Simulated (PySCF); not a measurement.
# Finite-field polarisability of F²⁺ (fluorine, charge +2)

[He] 2s2 2p3, high-spin 4S determinant. Calculation: PySCF 2.14, in aug-cc-pVDZ; the non-relativistic Hamiltonian (point nucleus). Frozen: 1s2. Energy changes in a uniform field (μhartree):

```csv
axis,F (au),HF,MP2,CCSD,CCSD(T)
x,0.012,-92.357,-89.073,-88.463,-88.531
x,0.024,-369.415,-356.292,-353.855,-354.129
```

**Question.** Derive α along x at CCSD(T) from the two fields.

**Answer.** With ΔE = −αF²/2 − γF⁴/24, α = −(16 ΔE(F) − ΔE(2F))/(6F²) = 1.230 bohr³.

**Question.** And the mean polarisability at each level?

**Answer.** HF 1.283, MP2 1.237, CCSD 1.229, CCSD(T) 1.230 bohr³.

A double-zeta set is small for polarisabilities.
